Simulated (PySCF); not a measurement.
Excitations are Tamm–Dancoff values on a coarser integration grid. The basis has no diffuse functions, so Rydberg states are missing or too high.

Cartesian coordinates (Å):
```xyz
21

O     -2.6812     1.1454     0.5757
C     -1.8475     1.3966    -0.2534
C     -0.3871     1.0629    -0.1550
C      0.0922     0.3224     1.1024
C     -0.5972    -1.0481     0.9625
C     -0.6216    -1.2812    -0.5735
C      0.0971    -0.0404    -1.1293
C      1.5863    -0.1252    -0.7530
C      1.5851     0.1443     0.7797
H     -2.1349     1.9282    -1.1988
H      0.1653     2.0028    -0.3359
H     -0.1111     0.8259     2.0564
H     -1.6128    -1.0124     1.3745
H     -0.0408    -1.8293     1.5005
H     -1.6543    -1.3382    -0.9491
H     -0.1164    -2.2088    -0.8789
H     -0.0841     0.1465    -2.1973
H      2.0106    -1.1053    -1.0155
H      2.1702     0.6352    -1.2920
H      2.1512     1.0560     1.0215
H      2.0309    -0.6774     1.3585
```
Charge 0, multiplicity 1.

Q: Estimate the LUMO, S1 excitation (TDA), HOMO–LUMO gap, S1–T1 gap (TDA) and HOMO that TPSSh-D3(BJ)/def2-TZVP // CAM-B3LYP-D3(BJ)/def2-SVP in PySCF returns for this input.

A: 
* **LUMO**: -1.21 eV
* **S1 excitation (TDA)**: 4.33 eV
* **HOMO–LUMO gap**: 5.22 eV
* **S1–T1 gap (TDA)**: 0.66 eV
* **HOMO**: -6.43 eV
